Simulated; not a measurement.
Consider the cleavage of the Si–B bond: `C[SiH2]B[NH][AlH2]` + `OB(O)S` → `C[SiH2]SB(O)O` + `B[NH][AlH2]`.

Program: an electronic-structure code. Geometries: PBE0-D4/def2-TZVP. ΔE: electronic, gas phase. CBS: MP2 limit from def2 TZ/QZ plus the TZ coupled-cluster correction, frozen cores. Functionals use def2-TZVPP. One conformer a species, not always the lowest.

**Question.** Is it downhill or uphill in electronic energy at CCSD(T)/CBS, and by how much? (Estimate.)

**Answer.** The calculation gave: Downhill: ΔE = -24.5 kcal/mol.

**Question.** What do these levels give: ωB97X-V, B2PLYP, SCS-MP2/def2-TZVPP, CCSD/def2-TZVPP, CCSD(T)/def2-TZVPP, SCS-MP2/def2-QZVPP? (An estimate is asked.)

**Answer.** The calculation gave: ωB97X-V -24.2, B2PLYP -24.7, SCS-MP2/def2-TZVPP -25.9, CCSD/def2-TZVPP -23.9, CCSD(T)/def2-TZVPP -23.9, SCS-MP2/def2-QZVPP -26.3 kcal/mol.

Largest T1 diagnostic among the species: 0.012.

From PBE to PBE0 (25 % exact exchange), in def2-TZVPP and without D4, ΔE moves by −1.3 kcal/mol.

Wall-clock times of runs on species here: PBE0-D4/def2-TZVP vibrational analysis (2 runs), 48 to 88 s each. They ran on 2 threads of Arm Neoverse V2 (where recorded). Some shared hosts; development build.
